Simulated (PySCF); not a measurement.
Cl₄Nb, doublet, at a GFN2-xTB geometry (such geometries of metal compounds can be far from the true shape) (the multiplicity is a formal guess) (all electrons, no relativity); HF/3-21G (PySCF).

This input is right and runs as meant.

The PySCF input:
```python
from pyscf import gto, scf

mol = gto.M(
    atom='''
Nb   -0.00000000   -0.00000000   -0.00000000
Cl    1.39623887   -0.63505096   -1.62030409
Cl    0.20127742    0.58522320    2.14363225
Cl   -0.55314100    1.99849900   -0.82352585
Cl   -1.04437529   -1.94867125    0.30019768
''',
    basis='3-21g',
    spin=1,
    verbose=3,
)

mf = scf.UHF(mol)
mf.kernel()
mf.analyze()
```

It converges to -5565.03770 Eh.

Edit:
```diff
 mf = scf.UHF(mol)
+mf.max_cycle = 4
 mf.kernel()
```

**Question.** What happens when this is run?

**Answer.** max_cycle is too small for the SCF. The run doesn't converge: `SCF not converged.`.

Edit:
```diff
     basis='3-21g',
-    spin=1,
 )
```

**Question.** What happens when this is run?

**Answer.** spin was left out for an open shell. The run stops with an error: `RuntimeError: Electron number 109 and spin 0 are not consistent`.

Edit:
```diff
 mf = scf.UHF(mol)
+mf.max_cycles = 200
+mf.conv_tol = 1e-2
 mf.kernel()
```

**Question.** What does the program do after this edit?

**Answer.** mf.max_cycles is no attribute (max_cycle is), and conv_tol is loose. The run ends without an error, but with the wrong result: -5565.03754 Eh against -5565.03770 Eh for the correct input (0.102 kcal/mol). Signs: <S^2> 0.75 in place of 0.76.
